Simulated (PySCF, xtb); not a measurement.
CH7AlP2, SMILES [CH3][Al]([PH2])[PH2].

GFN2-xTB run with xtb 6.7.1 at its own geometry gives an orbital gap of 3.15 eV and a dipole moment of 2.06 D.

Geometry optimised at ωB97X-D3(BJ)/def2-SVP. One conformer was computed; it need not be the lowest.

Question: What does PySCF with ωB97X/def2-TZVP give? (Estimate from the structure and the level; the computed values follow.)

Answer: gap 9.74 eV (levels -9.04 and 0.70 eV), dipole 1.74 D.
